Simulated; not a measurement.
Start from `O[SiH]([GeH3])[CH2][GaH2]` and change one atom or group to get `O[SiH](S)[GeH3]`.

PBE0-D4/def2-TZVP geometries, multiplicity 1. Each molecule was computed in one conformer, which needn't be the lowest.

Scalar relativity is left out up to krypton.

```csv
property,`O[SiH]([GeH3])[CH2][GaH2]`
LUMO energy (PBE0/def2-TZVPP) / eV,-0.88
LUMO energy (PBE/def2-TZVPP) / eV,-1.69
size of the dipole moment (ωB97M-V/def2-TZVPP) / D,1.85
HOMO–LUMO gap (PBE/def2-TZVPP) / eV,4.59
LUMO energy (ωB97M-V/def2-TZVPP) / eV,0.74
HOMO–LUMO gap (PBE0/def2-TZVPP) / eV,6.51
```

Task: What does the change do to each property? (Best estimate.)

Result: the program gave:
| property | `O[SiH](S)[GeH3]` | shift |
| --- | --- | --- |
| LUMO energy (PBE0/def2-TZVPP) / eV | -0.17 | 0.71 |
| LUMO energy (PBE/def2-TZVPP) / eV | -0.99 | 0.70 |
| size of the dipole moment (ωB97M-V/def2-TZVPP) / D | 1.84 | -0.01 |
| HOMO–LUMO gap (PBE/def2-TZVPP) / eV | 5.31 | 0.72 |
| LUMO energy (ωB97M-V/def2-TZVPP) / eV | 1.51 | 0.77 |
| HOMO–LUMO gap (PBE0/def2-TZVPP) / eV | 7.29 | 0.78 |

With PBE0 the HOMO falls by 0.07 eV and the LUMO rises by 0.71 eV, so the gap widens by about 0.78 eV. PBE moves the HOMO by -0.02 eV and ωB97M-V by -0.08 eV. Dipoles are sizes alone; their direction can turn.

Positive LUMOs are unbound, so they and the gaps depend on the basis.

Wall times of runs on species here (10 to 14 atoms): PBE0-D4/def2-TZVPP single point (2 runs), 2.8 to 4.2 s each on 2 to 4 threads, plus one NVIDIA H100 GPU for one of the runs; PBE0-D4/def2-TZVP vibrational analysis, 2.7 min on one NVIDIA H100 GPU, with 2 threads. They ran on AMD EPYC 7R13 or Arm Neoverse V2. The hosts and some GPUs were shared with other jobs. The program was a development build.
